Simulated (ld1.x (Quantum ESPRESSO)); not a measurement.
**Building the TM potential for fermium (Fm) (PBE, scalar-relativistic).**

The input file (ld1.x (Quantum ESPRESSO) 7.5):

```
&input
   title='Fm', zed=100., rel=1, dft='PBE', iswitch=3,
   config='[Rn] 5f12 6d0 7s2 7p0',
   nld=4, rlderiv=4.50, eminld=-6.0, emaxld=5.0, deld=0.02
 /
 &inputp
   pseudotype=2, tm=.true., lloc=-1, rcloc=1.95,
   nlcc=.true., new_core_ps=.true., rcore=0.90,
   file_pseudopw='Fm.UPF', file_wfcaegen='ae.wfc', file_wfcncgen='nc.wfc', file_beta='beta', file_chi='chi'
 /
4
6S  1  0   2.00   0.00  1.95  1.95  0.0
6P  2  1   6.00   0.00  2.60  2.60  0.0
6D  3  2   0.00   0.00  4.15  4.15  0.0
5F  4  3  12.00   0.00  1.10  1.10  0.0
 &test
   configts(1)='5f12 6s2 6p6 6d0 7s2 7p0'
 /
```

Command:

```bash
ld1.x < Fm.in > Fm.out
```

Output (shortened: banner, matrices, multipoles, cross overlaps and the repeated all-electron block are left out):

```
Program LD1 v.7.5
     --------------------------- All-electron run ----------------------------

     Fm
     scalar relativistic calculation

     atomic number is100.00
     dft =PBE   lsd =0 sic =0 latt =0  beta=0.20 tr2=1.0E-14
     Exchange-correlation= PBE
                           (   1   4   3   4   0   0   0)
     mesh =1297 r(mesh) =  98.97129 a.u. xmin = -7.00 dx = 0.01250
     1 Ry =  13.60569312 eV, c = 137.03599908

     n l     nl                  e(Ry)          e(Ha)          e(eV)
     1 0     1S 1( 2.00)    -10509.8532     -5254.9266   -142993.8368
     2 0     2S 1( 2.00)     -2030.6744     -1015.3372    -27628.7322
     2 1     2P 1( 6.00)     -1627.5269      -813.7635    -22143.6319
     3 0     3S 1( 2.00)      -525.8527      -262.9264     -7154.5908
     3 1     3P 1( 6.00)      -416.2129      -208.1065     -5662.8656
     4 0     4S 1( 2.00)      -140.1644       -70.0822     -1907.0334
     4 1     4P 1( 6.00)      -104.5378       -52.2689     -1422.3093
     3 2     3D 1(10.00)      -334.1203      -167.0602     -4545.9385
     5 0     5S 1( 2.00)       -32.1369       -16.0684      -437.2442
     5 1     5P 1( 6.00)       -20.7337       -10.3668      -282.0962
     4 2     4D 1(10.00)       -73.2587       -36.6294      -996.7358
     6 0     6S 1( 2.00)        -4.4148        -2.2074       -60.0671
     5 2     5D 1(10.00)       -10.0318        -5.0159      -136.4889
     4 3     4F 1(14.00)       -41.6250       -20.8125      -566.3366
     6 1     6P 1( 6.00)        -1.8300        -0.9150       -24.8984
     5 3     5F 1(12.00)        -0.3652        -0.1826        -4.9692
     6 2     6D 1( 0.00)        -0.0364        -0.0182        -0.4950
     7 0     7S 1( 2.00)        -0.2974        -0.1487        -4.0463
     7 1     7P 1( 0.00)        -0.0610        -0.0305        -0.8300

     final scf error:  6.6E-15 reached in  34 iterations

     Etot =  -69467.297761 Ry,  -34733.648880 Ha, -945150.735419 eV

     Ekin =   85380.301845 Ry,   42690.150923 Ha, 1161658.185653 eV
     Encl = -179280.701830 Ry,  -89640.350915 Ha,-2439238.211980 eV
     Eh   =   25534.995934 Ry,   12767.497967 Ha,  347421.318572 eV
     Exc  =   -1101.893709 Ry,    -550.946855 Ha,  -14992.027663 eV

     normalization and overlap integrals

     s(1S/1S) =  1.000000  <r> =   0.0120  <r2> =    0.0002  r(max) =   0.0069
     s(2S/2S) =  1.000000  <r> =   0.0502  <r2> =    0.0030  r(max) =   0.0421
     s(2P/2P) =  1.000000  <r> =   0.0481  <r2> =    0.0028  r(max) =   0.0372
     s(3S/3S) =  1.000000  <r> =   0.1299  <r2> =    0.0194  r(max) =   0.1203
     s(3P/3P) =  1.000000  <r> =   0.1364  <r2> =    0.0216  r(max) =   0.1249
     s(4S/4S) =  1.000000  <r> =   0.2790  <r2> =    0.0878  r(max) =   0.2678
     s(4P/4P) =  1.000000  <r> =   0.3047  <r2> =    0.1054  r(max) =   0.2886
     s(3D/3D) =  1.000000  <r> =   0.1247  <r2> =    0.0181  r(max) =   0.1023
     s(5S/5S) =  1.000000  <r> =   0.5660  <r2> =    0.3581  r(max) =   0.5392
     s(5P/5P) =  1.000000  <r> =   0.6433  <r2> =    0.4644  r(max) =   0.6110
     s(4D/4D) =  1.000000  <r> =   0.3149  <r2> =    0.1139  r(max) =   0.2922
     s(6S/6S) =  1.000000  <r> =   1.2506  <r2> =    1.7501  r(max) =   1.1415
     s(5D/5D) =  1.000000  <r> =   0.7433  <r2> =    0.6274  r(max) =   0.6753
     s(4F/4F) =  1.000000  <r> =   0.3047  <r2> =    0.1078  r(max) =   0.2484
     s(6P/6P) =  1.000000  <r> =   1.6105  <r2> =    2.9378  r(max) =   1.3942
     s(5F/5F) =  1.000000  <r> =   1.1241  <r2> =    1.5943  r(max) =   0.8248
     s(6D/6D) =  1.000000  <r> =   4.3040  <r2> =   24.5972  r(max) =   2.4469
     s(7S/7S) =  1.000000  <r> =   3.8498  <r2> =   16.9358  r(max) =   3.1814
     s(7P/7P) =  1.000000  <r> =   6.4073  <r2> =   47.8394  r(max) =   5.0522

     ------------------------ End of All-electron run ------------------------

     --------------------- Generating NC pseudopotential ---------------------

      Generating local potential from pseudized AE potential:
      Matching radius rcloc =   1.9500

      Local pseudo, rcloc= 1.954 Estimated cut-off energy=     6.65 Ry

      Computing core charge for nlcc:

       r > 0.90 : true rho core
      Core charge pseudized with two Bessel functions
      Integrated core pseudo-charge :  32.45

      Wfc   6S  rcut= 1.954  Using Troullier-Martins method

      Wfc   6P  rcut= 2.572  Using Troullier-Martins method

      Wfc   6D  rcut= 4.136  Using Troullier-Martins method

      Wfc   5F  rcut= 1.099  Using Troullier-Martins method

     ------------------- End of pseudopotential generation -------------------

     Computing logarithmic derivative in   4.48662
     Computing logarithmic derivative in   4.48662
     Computing the partial wave expansion
     R is outside the sphere for l=    0 j= 0.00
     R is outside the sphere for l=    1 j= 0.00
     R is outside the sphere for l=    2 j= 0.00
     R is outside the sphere for l=    3 j= 0.00

     ---------------------- Testing the pseudopotential ----------------------

     Fm
     scalar relativistic calculation

     atomic number is100.00   valence charge is 22.00
     dft =PBE   lsd =0 sic =0 latt =0  beta=0.20 tr2=1.0E-14
     mesh =1297 r(mesh) =  98.97129 xmin = -7.00 dx = 0.01250

     n l     nl             e AE (Ry)        e PS (Ry)    De AE-PS (Ry)
     4 3     5F   1(12.00)       -0.36523       -0.36514       -0.00009
     1 0     6S   1( 2.00)       -4.41485       -4.41485       -0.00000
     2 1     6P   1( 6.00)       -1.83000       -1.83000        0.00000
     3 2     6D   1( 0.00)       -0.03638       -0.03638       -0.00000
     2 0     7S   1( 2.00)       -0.29739       -0.29843        0.00103
     3 1     7P   1( 0.00)       -0.06100       -0.06271        0.00171

     eps = 2.8E-15  iter = 14

     Etot =  -69467.297761 Ry,  -34733.648880 Ha, -945150.735419 eV
     Etotps =  -438.845615 Ry,    -219.422808 Ha,   -5970.798769 eV

     Ekin =     240.281000 Ry,     120.140500 Ha,    3269.189545 eV
     Encl =    -717.855863 Ry,    -358.927931 Ha,   -9766.926575 eV
     Ehrt =     310.345361 Ry,     155.172680 Ha,    4222.463739 eV
     Ecxc =    -154.342887 Ry,     -77.171444 Ha,   -2099.941959 eV
     (Ecc =    -109.328060 Ry,     -54.664030 Ha,   -1487.484038 eV)
     Epseu=    -117.273226 Ry,     -58.636613 Ha,   -1595.583519 eV

     ---------------------- End of pseudopotential test ----------------------
```

ld1.x takes every shell without a wave as core, so the model core holds the 7s electrons as well and exchange and correlation see them twice. This cancels in the reference configuration, but the file is broken for other ones, and its errors say nothing about a proper core correction.

Generation and configuration tests took about 2.1 s on one core of a shared server CPU.

Transferability test of the new file with ld1.x, input:

```
&input
   title='Fm', zed=100., rel=1, dft='PBE', iswitch=2,
   config='[Rn] 5f12 6d0 7s2 7p0'
 /
 &test
   file_pseudo='Fm.UPF', nconf=8,
   configts(1)='5f12 6s2 6p6 6d0 7s2 7p0',
   configts(2)='5f12 6s2 6p6 6d0 7s1 7p0',
   configts(3)='5f12 6s2 6p6 6d0 7s0 7p0',
   configts(4)='5f11 6s2 6p6 6d0 7s0 7p0',
   configts(5)='5f11 6s2 6p6 6d0 7s2 7p0',
   configts(6)='5f11 6s2 6p6 6d1 7s2 7p0',
   configts(7)='5f12 6s1 6p6 6d0 7s2 7p0',
   configts(8)='5f12 6s2 6p6 6d0 7s1.5 7p0'
 /
```

```bash
ld1.x < Fm.test.in > Fm.test.out
```

Pseudopotential blocks of its output, shortened (energy terms left out):

```
     ---------------------- Testing the pseudopotential ----------------------

     n l     nl             e AE (Ry)        e PS (Ry)    De AE-PS (Ry)
     4 3     5F   1(12.00)       -0.36523       -0.36514       -0.00009
     1 0     6S   1( 2.00)       -4.41485       -4.41484       -0.00000
     2 1     6P   1( 6.00)       -1.83000       -1.83000        0.00000
     3 2     6D   1( 0.00)       -0.03638       -0.03638       -0.00000
     2 0     7S   1( 2.00)       -0.29739       -0.29843        0.00103
     3 1     7P   1( 0.00)       -0.06100       -0.06271        0.00171

     eps = 3.7E-15  iter = 14

     Etot =  -69467.297761 Ry,  -34733.648881 Ha, -945150.735424 eV
     Etotps =  -438.845615 Ry,    -219.422808 Ha,   -5970.798766 eV

     ---------------------- End of pseudopotential test ----------------------

          ---------------------- Testing the pseudopotential ----------------------

     n l     nl             e AE (Ry)        e PS (Ry)    De AE-PS (Ry)
     4 3     5F   1(12.00)       -0.86707       -0.87593        0.00886  !
     1 0     6S   1( 2.00)       -4.91995       -4.92784        0.00788  !
     2 1     6P   1( 6.00)       -2.33375       -2.34098        0.00723  !
     3 2     6D   1( 0.00)       -0.45709       -0.47068        0.01359  !
     2 0     7S   1( 1.00)       -0.70329       -0.72286        0.01957  !
     3 1     7P   1( 0.00)       -0.37777       -0.40344        0.02566  !

     eps = 7.0E-15  iter = 11

     Etot =  -69466.802754 Ry,  -34733.401377 Ha, -945144.000502 eV
     Etotps =  -438.340126 Ry,    -219.170063 Ha,   -5963.921243 eV
     dEtot_ae =       0.495008 Ry
     dEtot_ps =       0.505489 Ry,   Delta E=      -0.010481 Ry

     ---------------------- End of pseudopotential test ----------------------

          ---------------------- Testing the pseudopotential ----------------------

     n l     nl             e AE (Ry)        e PS (Ry)    De AE-PS (Ry)
     4 3     5F   1(12.00)       -1.44694       -1.46275        0.01581  !
     1 0     6S   1( 2.00)       -5.50447       -5.51749        0.01302  !
     2 1     6P   1( 6.00)       -2.91314       -2.92528        0.01214  !
     3 2     6D   1( 0.00)       -0.95710       -0.98090        0.02380  !
     2 0     7S   1( 0.00)       -1.15878       -1.19809        0.03931  !
     3 1     7P   1( 0.00)       -0.73671       -0.80555        0.06884  !

     eps = 1.1E-15  iter =  9

     Etot =  -69465.874330 Ry,  -34732.937165 Ha, -945131.368659 eV
     Etotps =  -437.383125 Ry,    -218.691562 Ha,   -5950.900572 eV
     dEtot_ae =       1.423431 Ry
     dEtot_ps =       1.462490 Ry,   Delta E=      -0.039059 Ry

     ---------------------- End of pseudopotential test ----------------------

          ---------------------- Testing the pseudopotential ----------------------

     n l     nl             e AE (Ry)        e PS (Ry)    De AE-PS (Ry)
     4 3     5F   1(11.00)       -2.56077       -2.57163        0.01086  !
     1 0     6S   1( 2.00)       -6.58182       -6.59759        0.01576  !
     2 1     6P   1( 6.00)       -3.90001       -3.91471        0.01470  !
     3 2     6D   1( 0.00)       -1.72905       -1.73038        0.00133
     2 0     7S   1( 0.00)       -1.80703       -1.85436        0.04733  !
     3 1     7P   1( 0.00)       -1.26005       -1.35039        0.09034  !

     eps = 9.7E-16  iter =  8

     Etot =  -69463.877538 Ry,  -34731.938769 Ha, -945104.200910 eV
     Etotps =  -435.376164 Ry,    -217.688082 Ha,   -5923.594482 eV
     dEtot_ae =       3.420224 Ry
     dEtot_ps =       3.469451 Ry,   Delta E=      -0.049227 Ry

     ---------------------- End of pseudopotential test ----------------------

          ---------------------- Testing the pseudopotential ----------------------

     n l     nl             e AE (Ry)        e PS (Ry)    De AE-PS (Ry)
     4 3     5F   1(11.00)       -1.30272       -1.29683       -0.00588  !
     1 0     6S   1( 2.00)       -5.31969       -5.32178        0.00209
     2 1     6P   1( 6.00)       -2.65472       -2.65756        0.00284
     3 2     6D   1( 0.00)       -0.61479       -0.60640       -0.00839  !
     2 0     7S   1( 2.00)       -0.81279       -0.82204        0.00926  !
     3 1     7P   1( 0.00)       -0.43511       -0.45282        0.01770  !

     eps = 9.9E-15  iter = 12

     Etot =  -69466.475393 Ry,  -34733.237697 Ha, -945139.546537 eV
     Etotps =  -438.029149 Ry,    -219.014574 Ha,   -5959.690178 eV
     dEtot_ae =       0.822368 Ry
     dEtot_ps =       0.816466 Ry,   Delta E=       0.005902 Ry

     ---------------------- End of pseudopotential test ----------------------

          ---------------------- Testing the pseudopotential ----------------------

     n l     nl             e AE (Ry)        e PS (Ry)    De AE-PS (Ry)
     4 3     5F   1(11.00)       -0.71552       -0.72048        0.00495
     1 0     6S   1( 2.00)       -4.72808       -4.74021        0.01213  !
     2 1     6P   1( 6.00)       -2.07258       -2.08114        0.00856  !
     3 2     6D   1( 1.00)       -0.11779       -0.11014       -0.00765  !
     2 0     7S   1( 2.00)       -0.35836       -0.35892        0.00057
     3 1     7P   1( 0.00)       -0.08101       -0.08221        0.00120

     eps = 5.3E-15  iter = 18

     Etot =  -69466.828883 Ry,  -34733.414442 Ha, -945144.356010 eV
     Etotps =  -438.375340 Ry,    -219.187670 Ha,   -5964.400346 eV
     dEtot_ae =       0.468878 Ry
     dEtot_ps =       0.470275 Ry,   Delta E=      -0.001397 Ry

     ---------------------- End of pseudopotential test ----------------------

          ---------------------- Testing the pseudopotential ----------------------

     n l     nl             e AE (Ry)        e PS (Ry)    De AE-PS (Ry)
     4 3     5F   1(12.00)       -1.26238       -1.26560        0.00323
     1 0     6S   1( 1.00)       -5.30489       -5.30545        0.00056
     2 1     6P   1( 6.00)       -2.65475       -2.65640        0.00166
     3 2     6D   1( 0.00)       -0.62044       -0.61310       -0.00734  !
     2 0     7S   1( 2.00)       -0.81469       -0.82296        0.00827  !
     3 1     7P   1( 0.00)       -0.43507       -0.45242        0.01735  !

     eps = 7.2E-15  iter = 12

     Etot =  -69462.456199 Ry,  -34731.228099 Ha, -945084.862609 eV
     Etotps =  -433.996704 Ry,    -216.998352 Ha,   -5904.825975 eV
     dEtot_ae =       4.841563 Ry
     dEtot_ps =       4.848911 Ry,   Delta E=      -0.007348 Ry

     ---------------------- End of pseudopotential test ----------------------

          ---------------------- Testing the pseudopotential ----------------------

     n l     nl             e AE (Ry)        e PS (Ry)    De AE-PS (Ry)
     4 3     5F   1(12.00)       -0.60494       -0.60941        0.00448
     1 0     6S   1( 2.00)       -4.65598       -4.66011        0.00414
     2 1     6P   1( 6.00)       -2.07082       -2.07461        0.00379
     3 2     6D   1( 0.00)       -0.23406       -0.24110        0.00703  !
     2 0     7S   1( 1.50)       -0.49297       -0.50293        0.00995  !
     3 1     7P   1( 0.00)       -0.21067       -0.22330        0.01263  !

     eps = 9.3E-15  iter = 12

     Etot =  -69467.100998 Ry,  -34733.550499 Ha, -945148.058317 eV
     Etotps =  -438.645998 Ry,    -219.322999 Ha,   -5968.082840 eV
     dEtot_ae =       0.196764 Ry
     dEtot_ps =       0.199617 Ry,   Delta E=      -0.002853 Ry

     ---------------------- End of pseudopotential test ----------------------
```
